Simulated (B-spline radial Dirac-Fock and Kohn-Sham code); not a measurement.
## Ac⁷⁴⁺: scattering cross sections and density moments

System: actinium as Ac⁷⁴⁺, configuration [Ne] 3s2 3p3.

Input file task.json (cfg lists n, l and occupation; rrms is the nuclear radius in fm):

```json
{"items": [{
  "Z": 89,
  "q": 74,
  "cfg": [[1, 0, 2], [2, 0, 2], [2, 1, 6], [3, 0, 2], [3, 1, 3]],
  "A": 227,
  "rrms": 5.6697,
  "do": ["scatter"],
  "s": [0.0, 0.05, 0.1, 0.15, 0.2, 0.25, 0.3, 0.35, 0.4, 0.45, 0.5, 0.6, 0.7, 0.8, 0.9, 1.0, 1.1, 1.2, 1.4, 1.6, 1.8, 2.0, 2.5, 3.0, 3.5, 4.0, 5.0, 6.0],
  "pz": [0, 0.1, 0.15, 0.21, 0.31, 0.45, 0.65, 0.94, 1.4, 2.0, 2.9, 4.2, 6.1, 8.9, 13.0, 19.0, 27.0, 40.0, 58.0, 84.0, 120.0],
  "hv_scatter": [1000, 2000, 10000, 17479.3, 30000, 50000, 500000, 1000000]
}]}
```

Command: `python xray_run.py task.json out`

Method: Dirac-Fock densities. Computed with a B-spline atomic structure program.

- Sum of ⟨r⟩: 1.192 bohr
- Sum of ⟨r²⟩: 0.1511 bohr²
- Sum of ⟨1/r⟩: 490.69 per bohr
- Langevin diamagnetic susceptibility: -0.120 × 10⁻⁶ cm³/mol
- Lamb shielding (α²/3)Σ⟨1/r⟩: 8710 ppm

Coherent scattering is the Thomson cross section weighted by f₀², without anomalous dispersion; incoherent scattering is Klein-Nishina weighted by S. The Lamb formula is the non-relativistic shielding expression. Electron correlation is left out. A dash stands where the photon energy is too low for the impulse approximation behind that column.

```
hν (keV)  coherent (b)  incoherent (b)  incoherent per electron (b)
       1         149.6               –                            –
       2         149.4               –                            –
      10         142.8               –                            –
 17.4793         130.5               –                            –
      30         104.8               –                            –
      50         71.01           2.694                        0.180
     500         2.539           3.873                        0.258
    1000        0.7001           3.019                        0.201
```

Incoherent scattering overtakes coherent scattering between 50 and 500 keV.
